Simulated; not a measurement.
Reactions of `CO[SiH](N)[SiH3]`.

Program: an electronic-structure code. Geometries: PBE0-D4/def2-TZVP. ΔE: electronic, gas phase. CBS: MP2 limit from def2 TZ/QZ plus the TZ coupled-cluster correction, frozen cores. This one scheme is used for every species. Double bonds are as drawn, so ΔE can hold a change between cis and trans. Elements past krypton have def2 core potentials. For Br, I, Mo, Sn outer-core shells are correlated without core-valence functions, which leaves a few kJ/mol of doubt a bond. Scalar relativity is left out up to krypton. Each species was taken in one conformer, which may not be the lowest.

Problem. Order these by ΔE at CCSD(T)/CBS, lowest first. (An estimate is asked.)
A. `CO[SiH](N)[SiH3]` + `F/C=C/Br` → `CO[SiH](N)F` + `[SiH3]/C=C/Br`
B. `CO[SiH](N)[SiH3]` + `FC[SiH2]I` → `[SiH3]C[SiH2]I` + `CO[SiH](N)F`
C. `CO[SiH](N)[SiH3]` + `[CH3][SnH2][CH2]Cl` → `CO[Si](N)([SiH3])Cl` + `[CH3][SnH2][CH3]`
D. `CO[SiH](N)[SiH3]` + silanol → `N[SiH]([SiH3])O[SiH3]` + CH₃OH
E. `CO[SiH](N)[SiH3]` + `N[SiH](F)BCl` → `CO[Si@@H](N)[Si@H](N)F` + `[SiH3]BCl`
F. `CO[SiH](N)[SiH3]` + `CCF` → `CC(F)[SiH3]` + `CO[SiH2]N`
G. `CO[SiH](N)[SiH3]` + `[O]=[Mo]([OH])([F])=[S]` → `CO[SiH](F)[SiH3]` + `[NH2][Mo](=[O])([OH])=[S]`
H. `CO[SiH](N)[SiH3]` + `N=[CH][SnH3]` → `[SiH3]/N=[CH]\[SnH3]` + `CO[SiH2]N`

Solution. B (-71.5 kcal/mol), A (-63.9 kcal/mol), C (-46.2 kcal/mol), G (-12.0 kcal/mol), H (-9.9 kcal/mol), D (-4.2 kcal/mol), E (+0.7 kcal/mol), F (+4.2 kcal/mol).

Largest T1 diagnostic: 0.025, for `[O]=[Mo]([OH])([F])=[S]`.

Wall-clock times of runs on species here (6 to 16 atoms): PBE0-D4/def2-TZVP relaxation (23 runs), 6 to 89 s each on 2 to 4 threads, plus one NVIDIA H100 GPU for 5 of the runs; PBE0-D4/def2-TZVP vibrational analysis (13 runs), 22 s to 3.7 min each on 2 to 4 threads, plus one NVIDIA H100 GPU for one of the runs. They ran on various AMD EPYC, Arm Neoverse and Intel Xeon processors (where recorded). Some hosts and some GPUs were shared, and the program was a development build.
